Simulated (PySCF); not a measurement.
Cl2Hg (SMILES [Cl][Hg][Cl]), singlet, at a GFN2-xTB geometry (such geometries of metal compounds can be far from the true shape) (core potentials on Hg).

The PySCF input:
```python
from pyscf import gto, scf, dft

mol = gto.Mole()
mol.atom = '''
    Hg    0.000000    0.000000    0.000000
    Cl    0.000000    0.000000    2.301269
    Cl   -0.000000   -0.000000   -2.301269
'''
mol.basis = 'def2-svp'
mol.ecp = {'Hg': 'def2-svp'}
mol.charge = 0
mol.spin = 0
mol.verbose = 4
mol.build()

mf = dft.RKS(mol)
mf.xc = 'm062x'
mf.kernel()
```

What is the computed nuclear repulsion energy (M062X/def2-SVP in PySCF)?

189.5939 Eh

Give the total energy at the level M062X/def2-SVP.

-1073.5122 Eh

What is the computed HOMO-LUMO gap (M062X/def2-SVP)?

8.50 eV

What number of basis functions does M062X/def2-SVP give?

68

What HOMO energy does M062X/def2-SVP give?

-10.03 eV
